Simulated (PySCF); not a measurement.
# Magnetisability: `B(Cl)/C=C\[Se-]`, [C$_{2}$H$_{3}$BClSe]-, charge -1

Geometry (Å), atoms numbered from 1 in this order:
```xyz
8

Cl   -2.800    0.949    0.610
B    -1.951   -0.634    0.621
C    -0.472   -0.845    0.651
C     0.624    0.019    0.677
Se    0.771    1.838    0.690
H    -2.718   -1.583    0.600
H    -0.178   -1.908    0.652
H     1.601   -0.495    0.695
```

Total charge -1.

Method: GIAO PW91/aug-pcSseg-1 magnetisability, rotational g tensor and spin-rotation constants, non-relativistic, gas phase (PySCF 2.14.0). Geometry: PBE0-D3(BJ)/def2-SVP.

The calculation is non-relativistic, which matters for the atoms heavier than Zn. For an ion the centre-of-mass motion in the field is neglected.

Problem. How diamagnetic is it, and how anisotropic?

Solution. Isotropic -1068 × 10⁻³⁰ J/T², or -64.3 × 10⁻⁶ cm³/mol; principal values -1265, -1006, -932 × 10⁻³⁰ J/T², anisotropy 303 × 10⁻³⁰ J/T² (root of half the summed squared differences of the principal values). The susceptibility is in cgs units.

Problem. Split it along the inertial axes a, b, c into diamagnetic and paramagnetic parts about the centre of mass, with the quadrupole moment.

Solution. 
```
axis  χ (10⁻⁶ cm³/mol)  diamagnetic (10⁻⁶ cm³/mol)  paramagnetic (10⁻⁶ cm³/mol)  summed x² of all electrons (Å²)  quadrupole Θ (D Å)
   a             -56.4                      -366.6                        310.2                            207.2              -18.29
   b             -60.3                      -929.3                        869.0                             74.6               +7.90
   c             -76.2                     -1195.7                       1119.6                             11.8              +10.38
```
Anisotropies 2χaa − χbb − χcc = +23.6 and 2χbb − χaa − χcc = +12.0 × 10⁻⁶ cm³/mol. Θ is traceless in Buckingham's convention.

Problem. And the rotational g tensor?

Solution. 
| axis | rotational constant (GHz) | g | nuclear part | electronic part |
| --- | --- | --- | --- | --- |
| a | 4.4816 | -0.0952 | 0.5578 | -0.6530 |
| b | 1.2567 | -0.0335 | 0.4795 | -0.5131 |
| c | 0.9815 | -0.0195 | 0.4967 | -0.5162 |

Asymmetric top; isotopes 11B, 12C, 35Cl, 1H, 80Se; no vibrational averaging.

Cost: the PySCF run behind this (8 atoms in its input) took 34 s on one thread of Intel Xeon Platinum 8375C, with a peak memory of 0.76 GiB. The host was shared with other jobs, which can slow a run.
